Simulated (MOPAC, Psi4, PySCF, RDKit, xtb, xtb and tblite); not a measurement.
Two geometries of SMILES C#CC[SiH2]OC, relaxed at GFN2-xTB with one dihedral held; other torsions can differ between them too.

Structure A

```
14

C     -3.6469     0.3566    -0.1355
C     -2.5645    -0.1134    -0.3369
C     -1.2561    -0.6667    -0.5727
Si     0.1241     0.3939     0.2153
O      1.5003    -0.4546     0.0829
C      2.7184    -0.2020    -0.5438
H     -4.6004     0.7580     0.0356
H     -1.1038    -0.7581    -1.6519
H     -1.2229    -1.6766    -0.1555
H      0.2196     1.6807    -0.4834
H     -0.0934     0.5808     1.6480
H      2.7396     0.7913    -0.9964
H      3.5197    -0.2698     0.1961
H      2.8883    -0.9518    -1.3205
```

Structure B

```
14

C      1.6453    -3.0745     0.7790
C      1.5195    -2.0208     0.2234
C      1.3283    -0.7469    -0.4261
Si    -0.0766     0.2737     0.3932
O     -1.5232    -0.4384     0.2339
C     -1.9661    -1.6890     0.6727
H      1.7773    -4.0011     1.2519
H      2.2685    -0.1932    -0.3970
H      1.0885    -0.9247    -1.4781
H     -0.3407     1.4916    -0.3583
H      0.2882     0.4816     1.7987
H     -1.2818    -2.4803     0.3598
H     -2.9511    -1.8664     0.2390
H     -2.0451    -1.7060     1.7624
```

**Question.** Which is lower in energy at the level PBE0-D3(BJ)/def2-TZVP // GFN2-xTB run with Psi4, and by how much?

**Answer.** B is lower, by 0.38 kcal/mol (dihedral C3–Si4–O5–C6: 120° in A, 60° in B).

E(B) − E(A) in kcal/mol at the other levels, on the same two geometries: GFN2-xTB (xtb and tblite) -1.36; MMFF94 // GFN2-xTB (RDKit) -1.58; PBE0/def2-TZVP // GFN2-xTB (Psi4) 0.16; PBE/def2-TZVP // GFN2-xTB (Psi4) 0.01; PBE-D3(BJ)/def2-TZVP // GFN2-xTB (Psi4) -0.55; UFF // GFN2-xTB (RDKit) -3.30; PM7, restricted, heats of formation // GFN2-xTB (MOPAC) -1.29; PM3, restricted, heats of formation // GFN2-xTB (MOPAC) -0.61; GFN1-xTB // GFN2-xTB (xtb) 0.08; restricted B3LYP/6-31G*, spherical d, density fitting // GFN2-xTB (PySCF) -0.18; restricted MP2 (frozen core)/6-31G*, spherical d // GFN2-xTB (PySCF) -0.75; restricted M06-2X/6-31G*, spherical d, density fitting // GFN2-xTB (PySCF) -0.80; restricted Hartree-Fock/3-21G // GFN2-xTB (PySCF) 0.90.
